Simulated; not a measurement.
Reactions of `FC(F)(F)[SiH3]`.

Calculated with an electronic-structure code (gas phase, PBE0-D4/def2-TZVP geometries, no zero-point term in ΔE). CCSD(T)/CBS is the MP2 limit (def2-TZVPP, def2-QZVPP) plus CCSD(T) − MP2 in def2-TZVPP, frozen cores. This one scheme is used for every species. Double bonds are as drawn, so ΔE can hold a change between cis and trans. Functionals use def2-TZVPP. For Br, Ga, Mg outer-core shells are correlated without core-valence functions, which leaves a few kJ/mol of doubt a bond. Scalar relativity is left out up to krypton. Each species was taken in one conformer, which may not be the lowest.

```
                                                                                    reaction  PBE0-D4 (kcal/mol)
                                     `FC(F)(F)[SiH3]` + `O[SiH]` → `[SiH]O[SiH3]` + `FC(F)F`               -28.8
`FC(F)(F)[SiH3]` + `[OH][Mg][N]([SiH3])[SiH3]` → `[SiH3][O][Mg][N]([SiH3])[SiH3]` + `FC(F)F`               -35.3
                                                     `FC(F)(F)[SiH3]` + H₂ → `FC(F)F` + SiH₄               -13.5
          `FC(F)(F)[SiH3]` + `[CH3][Ga]([CH3])[OH]` → `[CH3][Ga]([CH3])[O][SiH3]` + `FC(F)F`               -31.8
                                                 `FC(F)(F)[SiH3]` + H₂O → `OC(F)(F)F` + SiH₄                -3.8
                        `FC(F)(F)[SiH3]` + `[OH][GaH][Br]` → `[SiH3][O][GaH][Br]` + `FC(F)F`               -29.8
                                 `FC(F)(F)[SiH3]` + `N=C(N)O` → `N/C(O)=N\[SiH3]` + `FC(F)F`               -23.9
                                       `FC(F)(F)[SiH3]` + `CC=N` → `C/C=N\[SiH3]` + `FC(F)F`               -15.2
```

Question: Give the CCSD(T)/CBS values in the same order. (An estimate is asked.)

Answer: The calculation gave: -30.4, -37.8, -12.9, -33.1, -1.0, -31.6, -23.6, -15.0 kcal/mol.

Largest T1 diagnostic: 0.016, for `O[SiH]`.

Wall times of runs on species here (2 to 15 atoms): PBE0-D4/def2-TZVPP single point (18 runs), 0.05 to 4.9 s each on 2 to 4 threads, plus one NVIDIA H100 GPU for 2 of the runs; PBE0-D4/def2-TZVP vibrational analysis (17 runs), 0.15 s to 2.7 min each on 2 to 4 threads, plus one NVIDIA H100 GPU for 2 of the runs. They ran on various AMD EPYC, Arm Neoverse and Intel Xeon processors (where recorded). Some hosts and some GPUs were shared with other jobs. The program was a development build.
